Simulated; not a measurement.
Ionisation ladder of rubidium, from Rb XXIII to Rb XXXVII. Each ion is in the ground configuration listed by NIST, and IE = E(next ion) - E(this ion), with E = 0 for the bare nucleus. Method: Dirac Kohn-Sham, PBE, spin-unpolarised, spherical densities, point nucleus; open shells are shared between the two j in proportion to 2j + 1; computed with a radial shooting solver on a logarithmic mesh with Libxc functionals.

| species | configuration | E (hartree) | IE, Delta-SCF (eV) | -e(HOMO) (eV) | HOMO | <r> HOMO (bohr) | IE, NIST (eV) | kind | error (eV) |
|---|---|---|---|---|---|---|---|---|---|
| Rb XXIII | [Ne] 3s2 3p3 | -2679.51099 | 1018.4 | 987.58 | 3p3/2 | 0.434 | 1024 | semi-emp. | -5.6 |
| Rb XXIV | [Ne] 3s2 3p2 | -2642.08430 | 1071.3 | 1040.1 | 3p3/2 | 0.430 | 1080 | semi-emp. | -8.7 |
| Rb XXV | [Ne] 3s2 3p1 | -2602.71604 | 1124.5 | 1093.0 | 3p3/2 | 0.425 | 1125 | semi-emp. | -0.5 |
| Rb XXVI | [Ne] 3s2 | -2561.39264 | 1244.8 | 1219.2 | 3s1/2 | 0.431 | 1243 | semi-emp. | +2.3 |
| Rb XXVII | [Ne] 3s1 | -2515.64719 | 1296.3 | 1270.4 | 3s1/2 | 0.427 | 1294.6 | semi-emp. | +1.7 |
| Rb XXVIII | [Ne] | -2468.01025 | 3156.7 | 3059.8 | 2p3/2 | 0.153 | 3133 | semi-emp. | +23.4 |
| Rb XXIX | [He] 2s2 2p5 | -2352.00340 | 3309.7 | 3211.1 | 2p3/2 | 0.151 | 3281 | semi-emp. | +28.7 |
| Rb XXX | [He] 2s2 2p4 | -2230.37364 | 3465.0 | 3364.6 | 2p3/2 | 0.149 | 3443 | semi-emp. | +22.0 |
| Rb XXXI | [He] 2s2 2p3 | -2103.03790 | 3622.3 | 3520.3 | 2p3/2 | 0.147 | 3600 | semi-emp. | +22.3 |
| Rb XXXII | [He] 2s2 2p2 | -1969.92177 | 3781.2 | 3677.8 | 2p3/2 | 0.145 | 3815 | semi-emp. | -33.8 |
| Rb XXXIII | [He] 2s2 2p1 | -1830.96346 | 3941.4 | 3836.8 | 2p3/2 | 0.144 | 3988 | semi-emp. | -46.6 |
| Rb XXXIV | [He] 2s2 | -1686.11978 | 4224.1 | 4157.2 | 2s1/2 | 0.165 | 4214 | semi-emp. | +10.1 |
| Rb XXXV | [He] 2s1 | -1530.88757 | 4354.3 | 4290.3 | 2s1/2 | 0.164 | 4356.9 | theory | -2.6 |
| Rb XXXVI | [He] | -1370.87031 | 18383.8 | 18097.7 | 1s1/2 | 0.0400 | 18305.9 | theory | +77.9 |
| Rb XXXVII | 1s1 | -695.27780 | 18919.5 | 18665.8 | 1s1/2 | 0.0396 | 18965.5 | theory | -46.1 |

Reference values: NIST Atomic Spectra Database (exp. = measured, semi-emp. = semi-empirical, theory = theoretical value adopted there). Errors are taken from the NIST values before rounding. The ionisation energy per charge of the ion left behind rises most, in proportion, at Rb XXXVI ([He]), from 124.41 to 510.66 eV. Against the entries that are not theoretical the mean signed error is 0.0 % and the largest -1.2 %. Spin polarisation and multiplet splitting are left out, so open shells lie too high by an amount that depends on their filling. Sharing an open shell by 2j + 1 raises it above the true ground level by a part of the spin-orbit splitting, which enters the differences from NIST.

Beside tabulated values, note that spin-unpolarised runs miss the spin-polarisation part of the exchange energy of open shells.

Timing: 15 timed runs behind this took 0.01 to 0.08 s of wall time each (median 0.04 s), on one thread (processor not recorded).
